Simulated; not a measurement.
Reactions of FH$_{6}$NOSi$_{2}$ (`N[SiH2][SiH](O)F`).

Calculated with an electronic-structure code (gas phase, PBE0-D4/def2-TZVP geometries, no zero-point term in ΔE). CCSD(T)/CBS is the MP2 limit (def2-TZVPP, def2-QZVPP) plus CCSD(T) − MP2 in def2-TZVPP, frozen cores. This one scheme is used for every species. Double bonds are as drawn, so ΔE can hold a change between cis and trans. Functionals use def2-TZVPP. No spin–orbit coupling; open shells (•) take unrestricted orbitals. def2 core potentials past Kr. For Te outer-core shells are correlated without core-valence functions, which leaves a few kJ/mol of doubt a bond. One conformer a species, not always the lowest.

```
                                                                                  reaction  CCSD(T)/CBS(def2) (kJ/mol)
                 `N[SiH2][SiH](O)F` + `O[SiH2][TeH]` → `N[SiH2][TeH]` + `O[SiH2][SiH](O)F`                          -2
                                       `N[SiH2][SiH](O)F` + H₂O → `O[SiH2][SiH](O)F` + NH₃                           ?
                     `N[SiH2][SiH](O)F` + `C[SiH](F)F` → `C[SiH](F)[SiH2]N` + `O[SiH](F)F`                          -6
                                    `N[SiH2][SiH](O)F` + CH₃OH → `CO[SiH](O)F` + `N[SiH3]`                        -140
                                                `N[SiH2][SiH](O)F` → `O[SiH2]F` + `N[SiH]`                         136
           `N[SiH2][SiH](O)F` + `CO[SiH2]O[SiH3]` → `CO[SiH2]O[SiH](O)F` + `N[SiH2][SiH3]`                         -55
                                              `N[SiH2][SiH](O)F` → `O[SiH]F`• + `N[SiH2]`•                         331
                 `N[SiH2][SiH](O)F` + `[SiH3]/N=C\S` → `N[SiH2][SiH](F)S` + `O/C=N/[SiH3]`                           ?
                                              `N[SiH2][SiH](O)F` → `N[SiH](O)F` + `[SiH2]`                         185
`N[SiH2][SiH](O)F` + `C[CH2][Al]([OH])[OH]` → `O[SiH2][SiH](O)F` + `C[CH2][Al]([NH2])[OH]`                           ?
```

Fill in the missing values. (Best estimate.)

The calculation gave: `N[SiH2][SiH](O)F` + H₂O → `O[SiH2][SiH](O)F` + NH₃: -40.4 kJ/mol; `N[SiH2][SiH](O)F` + `[SiH3]/N=C\S` → `N[SiH2][SiH](F)S` + `O/C=N/[SiH3]`: +10.1 kJ/mol; `N[SiH2][SiH](O)F` + `C[CH2][Al]([OH])[OH]` → `O[SiH2][SiH](O)F` + `C[CH2][Al]([NH2])[OH]`: +6.8 kJ/mol.

Largest T1 diagnostic: 0.015, for `N[SiH2]`•.

Wall-clock times of runs on species here (3 to 14 atoms): PBE0-D4/def2-TZVPP single point (26 runs), 0.2 to 7.5 s each on 2 to 4 threads, plus one NVIDIA H100 GPU for one of the runs; CCSD(T)/def2-QZVPP single point (8 runs), 1.4 to 87 s each on 2 to 4 threads, plus one NVIDIA H100 GPU for 2 of the runs; CCSD(T)/def2-TZVPP single point (26 runs), 0.3 s to 5 min each on 2 to 4 threads, plus one NVIDIA H100 GPU for 4 of the runs; PBE0-D4/def2-TZVP vibrational analysis (22 runs), 0.8 s to 3.3 min each on 2 to 4 threads. They ran on various AMD EPYC and Arm Neoverse processors (where recorded). Some hosts and some GPUs were shared, and the program was a development build.
